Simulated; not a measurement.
One geometry of C14H16O2W⁻, that is W(C6H5OMe)2 with one electron more, several levels of theory.

```yaml
crystal:
  periodic: [false, false, false]
  atoms:
    - {symbol: W, position_ang: [0.123651, 0.017421, 0.000093]}
    - {symbol: C, position_ang: [-0.653653, 1.127066, 1.917221]}
    - {symbol: O, position_ang: [-1.475940, 2.212240, 2.023830]}
    - {symbol: C, position_ang: [-0.942189, 3.482498, 1.696992]}
    - {symbol: C, position_ang: [-1.303987, -0.135922, 1.781200]}
    - {symbol: C, position_ang: [-0.528252, -1.348205, 1.707694]}
    - {symbol: C, position_ang: [0.896636, -1.265587, 1.772825]}
    - {symbol: C, position_ang: [1.551662, -0.001971, 1.783864]}
    - {symbol: C, position_ang: [0.775725, 1.217064, 1.806887]}
    - {symbol: H, position_ang: [-1.789867, 4.194009, 1.708887]}
    - {symbol: H, position_ang: [-0.482882, 3.473068, 0.681812]}
    - {symbol: H, position_ang: [-0.182752, 3.824741, 2.436148]}
    - {symbol: H, position_ang: [-2.403553, -0.161979, 1.769325]}
    - {symbol: H, position_ang: [-1.032400, -2.325300, 1.665110]}
    - {symbol: H, position_ang: [1.498441, -2.184906, 1.696200]}
    - {symbol: H, position_ang: [2.651309, 0.052974, 1.771760]}
    - {symbol: H, position_ang: [1.291116, 2.186010, 1.868244]}
    - {symbol: C, position_ang: [-0.310845, -1.262449, -1.919224]}
    - {symbol: O, position_ang: [-0.802309, -2.531995, -2.028246]}
    - {symbol: C, position_ang: [0.058977, -3.606388, -1.697928]}
    - {symbol: C, position_ang: [-1.284175, -0.227271, -1.786601]}
    - {symbol: C, position_ang: [-0.872354, 1.151665, -1.710901]}
    - {symbol: C, position_ang: [0.520488, 1.464425, -1.770513]}
    - {symbol: C, position_ang: [1.498029, 0.429896, -1.778240]}
    - {symbol: C, position_ang: [1.087667, -0.955611, -1.803353]}
    - {symbol: H, position_ang: [-0.560089, -4.523709, -1.712710]}
    - {symbol: H, position_ang: [0.493559, -3.471150, -0.680826]}
    - {symbol: H, position_ang: [0.886487, -3.726268, -2.433504]}
    - {symbol: H, position_ang: [-2.348479, -0.504887, -1.778936]}
    - {symbol: H, position_ang: [-1.626106, 1.952245, -1.670899]}
    - {symbol: H, position_ang: [0.845723, 2.513842, -1.692219]}
    - {symbol: H, position_ang: [2.570279, 0.679704, -1.761901]}
    - {symbol: H, position_ang: [1.850072, -1.745260, -1.862101]}
basis:
  gaussian: {orbitals: def2-TZVP, fitting: {mean_field: def2-universal-jkfit}, initial_orbitals: start.molden}
total_charge: -1
magnetization: {spin_polarized: true, initial_magnetization: 1}
hamiltonian: {xc: r2scan, dispersion: d4}
scf: {omitted_lower_state_checks: [starts]}
output: {orbitals: {seedname: orbitals}}
```

The file start.molden holds the orbitals of an earlier run on this structure, at another level or in another basis.

```sh
$ dft run in.yaml --threads 2 --pin off --events-out ev --progress --plain --max-ram 32768MiB --backend cuda --devices 0, --max-vram 18GiB
```

It prints (some lines left out):

```
Functional definition: r2SCAN
1719 factors; integrals over basis functions are off by at most 8.7e-1 eV
mean field evaluation 1: about -20694.9310 eV, gradient 6.3e0 eV
mean field evaluation 2: about -20695.0822 eV, gradient 1.5e-1 eV
mean field evaluation 4: about -20695.1055 eV, gradient 1.1e-3 eV
mean field evaluation 8: about -20695.1055 eV, gradient 2.5e-5 eV
mean field -20695.10547383 eV, -760.5310985169 hartree, gradient 4.7e-6 eV, S^2 0.763984; 0 other end points of the search recorded, 0 dependent functions left out
reference -20695.10549669 eV, -760.5310993569 hartree; 66, 65 occupied and 566, 567 virtual orbitals, 1719 factors
Total energy: -20695.49309942 eV, -760.5453434948 hartree
Checks for a lower state left out: starts
```

It took 29 s on 2 threads of AMD EPYC 7R13 on a shared host and a share (18 GiB) of an NVIDIA H100 80GB HBM3, peak host memory 1.4 GiB.

As the first input, with `gaussian: {orbitals: def2-TZVP, fitting: {mean_field: def2-universal-jkfit}}`, `hamiltonian: {xc: pbe0, dispersion: d4}` (abridged; 25 s):

```
Functional definition: PBE0
mean field evaluation 16: about -20682.3003 eV, gradient 2.6e-3 eV
mean field evaluation 32: about -20682.3003 eV, gradient 5.9e-5 eV
mean field -20682.30033156 eV, -760.0605182180 hartree, gradient 5.3e-6 eV, S^2 0.767526
Total energy: -20683.46222147 eV, -760.1032168849 hartree
Checks for a lower state left out: starts
```

First input, but with `hamiltonian: {xc: {name: B3LYP}, dispersion: d4}` (abridged; 17 s):

```
Functional definition: B3LYP
mean field -20704.49236085 eV, -760.8760602522 hartree, gradient 5.8e-6 eV, S^2 0.762984
Total energy: -20706.59680024 eV, -760.9533969733 hartree
Checks for a lower state left out: starts
```

First input, but with `hamiltonian: {xc: {name: wB97X-V}}` (abridged; 41 s):

```
Functional definition: wB97X-V
mean field evaluation 16: about -20697.9723 eV, gradient 4.1e-6 eV
mean field -20697.97227895 eV, -760.6364516619 hartree, gradient 4.1e-6 eV, S^2 0.788758
Total energy: -20697.97227574 eV, -760.6364515439 hartree
Checks for a lower state left out: starts
```

As the first input, with `hamiltonian: {xc: pbe, dispersion: d4}` (abridged; 13 s):

```
Functional definition: PBE
mean field evaluation 16: about -20682.3709 eV, gradient 9.4e-6 eV
mean field -20682.37086519 eV, -760.0631102813 hartree, gradient 9.4e-6 eV, S^2 0.754462
Total energy: -20683.70387738 eV, -760.1120975757 hartree
Checks for a lower state left out: starts
```

Geometry: PBE-D4/def2-SVP, that of the neutral singlet.

In the def2 sets W takes a core potential; there is no spin–orbit coupling. B3LYP takes the VWN-RPA correlation. Single mean-field runs in def2-TZVP are fitted with def2-universal-jkfit. At r2SCAN-D4/def2-TZVP, PBE0-D4/def2-TZVP, B3LYP-D4/def2-TZVP, ωB97X-V/def2-TZVP and others the highest occupied level of the charge -1 doublet lies above zero (up to 2.69 eV). By energy differences it is unbound by 0.61 eV (vertical, against the charge 0 singlet, at PBE-D4/def2-TZVP) and held by the finite basis.
